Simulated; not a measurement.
```yaml
crystal:
  periodic: [false, false, false]
  atoms:
    - {symbol: C, position_ang: [-3.752893, -3.638026, 0.149938]}
    - {symbol: C, position_ang: [-2.126462, -1.600994, 1.482235]}
    - {symbol: Si, position_ang: [1.687986, -0.775521, 0.311886]}
    - {symbol: Si, position_ang: [2.240451, 4.091335, -1.274261]}
    - {symbol: Cl, position_ang: [4.530161, -1.343022, 3.827575]}
    - {symbol: H, position_ang: [-2.885875, -4.968258, -1.636862]}
    - {symbol: H, position_ang: [-6.015997, -4.073771, 0.783304]}
    - {symbol: H, position_ang: [-3.096060, -0.335544, 3.268811]}
    - {symbol: H, position_ang: [2.536802, -2.917194, -2.009394]}
    - {symbol: H, position_ang: [5.369179, 4.689434, -2.015378]}
    - {symbol: H, position_ang: [0.389398, 4.625938, -3.921813]}
    - {symbol: H, position_ang: [1.292931, 6.124182, 1.108759]}
basis:
  gaussian: {orbitals: def2-TZVPD}
magnetization: {spin_polarized: true, initial_magnetization: 0}
hamiltonian: {xc: {name: PBE}, dispersion: d4}
```

```sh
$ dft run in.yaml --threads 4 --pin off --events-out ev --progress --plain --max-ram 10444MiB
```

Shortened log:

```
Functional definition: PBE
1535 factors; their error is unknown
mean field evaluation 1: about -30379.6914 eV, gradient 3.8e1 eV
mean field evaluation 2: about -29924.2908 eV, gradient 1.7e2 eV
mean field evaluation 4: about -29946.8856 eV, gradient 1.5e2 eV
mean field evaluation 8: about -30408.0101 eV, gradient 3.0e0 eV
mean field evaluation 16: about -30408.4039 eV, gradient 1.5e-1 eV
mean field evaluation 32: about -30411.7208 eV, gradient 6.2e-2 eV
mean field evaluation 128: about -30411.3888 eV, gradient 9.5e-6 eV
mean field -30411.72108149 eV, -1117.6101359399 hartree, gradient 2.7e-6 eV, S^2 6.089432; 12 other end points of the search recorded, 0 dependent functions left out
reference -30411.72119893 eV, -1117.6101402558 hartree; 32, 32 occupied and 237, 237 virtual orbitals, 1535 factors
Total energy: -30411.87087348 eV, -1117.6156406940 hartree
```

Task: Something in this input is off. What?

Result: The geometry is stretched to more than twice its size. The calculation finished and met its thresholds. The result belongs to that input, not to the molecule as meant.
